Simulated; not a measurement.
C₂H₄INSi, SMILES `I[SiH2]C1=NC1`, relaxed with RKS PBE-D4/def2-SVP in the Gaussian-basis code of the program from a rough embedded geometry. The force threshold is 0.03 eV/Å; the program also tests the step.

Charge 0, multiplicity 1. I takes the def2 core potential.

Start:

```xyz
9

I     0.022   -1.819    2.214
Si    0.971    0.000    0.972
C    -0.040    0.348   -0.394
N    -0.048    1.120   -1.450
C    -1.167    0.052   -1.154
H     1.108    1.129    1.930
H     2.385   -0.421    0.617
H    -1.111   -0.788   -1.855
H    -2.121    0.381   -0.879
```

(1) By how much does the energy fall, and how many steps does the optimiser take? (Estimate.)

(2) Which bonds change most? (An estimate is asked.)

(3) Give the relaxed structure. (Best estimate.)

## Answers

(1) Computed: 13.69 kcal/mol, in 23 steps, 5 of them rejected.

(2) Computed: Si2–C3 from 1.735 to 1.869 Å; C3–C5 from 1.391 to 1.471 Å; I1–Si2 from 2.398 to 2.461 Å; C5–H9 from 1.045 to 1.105 Å.

(3) The program gave:
```xyz
9

I     0.519   -2.216    2.027
Si    1.035    0.007    1.105
C     0.031    0.181   -0.462
N     0.187    0.326   -1.721
C    -1.241    0.195   -1.200
H     0.598    1.050    2.088
H     2.501    0.101    0.806
H    -1.764   -0.751   -1.427
H    -1.866    1.107   -1.216
```
